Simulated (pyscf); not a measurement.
H₃C–SnH₃ (SMILES [CH3][SnH3]) + GeH₂ (SMILES [GeH2]) [singlet] → H₃C–GeH₂–SnH₃ (SMILES [CH3][GeH2][SnH3]), an insertion (singlet surface; C–Sn broken, C–Ge, Ge–Sn formed). Optimised with ωB97X-D3(BJ)/def2-SVP in PySCF. Energies in kcal/mol from the separated reactants.

Small-basis levels: PySCF, no dispersion term, spherical d functions. AM1 to PM7: differences of heats of formation from MOPAC, which are fitted to 298 K values and so differ in kind from electronic energies by zero-point and thermal terms. GFN2-xTB: tblite. Cost: rough CPU time at the saddle relative to B3LYP/6-31G*+LANL2DZ, from one job on a shared machine.

| level | barrier | reaction energy | cost |
|---|---|---|---|
| SVWN5/6-31G*+LANL2DZ | 28.2 | -56.3 | 1 |
| BP86/6-31G*+LANL2DZ | 40.0 | -47.2 | 1 |
| PBE/6-31G*+LANL2DZ | 36.7 | -50.4 | 2 |
| M06-2X/6-31G*+LANL2DZ | 44.4 | -47.3 | 2 |
| B3LYP/6-311+G**+LANL2DZ | 45.7 | -42.8 | 2 |
| PBE/def2-SVP | 32.8 | -52.3 | 5 |
| B3LYP/def2-SVP | 43.4 | -47.2 | 3 |
| GFN2-xTB | 45.5 | -30.8 | – |
| AM1 | 26.4 | -73.5 | – |
| PM3 | 30.0 | -68.4 | – |
| PM6 | 30.4 | -83.1 | – |
| PM7 | 15.0 | -93.4 | – |
| ωB97M-D3(BJ)/def2-TZVP | 41.8 | -48.4 | – |

Against the last row the barrier runs from -26.7 (PM7) to +3.9 kcal/mol (B3LYP/6-311+G**+LANL2DZ). ωB97M-D3(BJ)/def2-TZVP has limits of its own. On the reactant side the descent ends in a complex (not fully relaxed), 5.6 kcal/mol under the separated species and 40.9 kcal/mol under the saddle at ωB97X-D3(BJ)/def2-TZVP. At ωB97X-D3(BJ)/def2-TZVP the barrier from the zero used here is 35.3 kcal/mol. From the product side, H₃C–GeH₂• + SnH₃• lies, by one bond made or cut, 26.0 kcal/mol under this saddle at ωB97M-D3(BJ)/def2-TZVP. This is the saddle that the search found; another between the same sides may lie lower. In the def2 sets elements up to Kr have no core potential. In the def2 sets elements past Kr carry core potentials, without spin-orbit coupling.
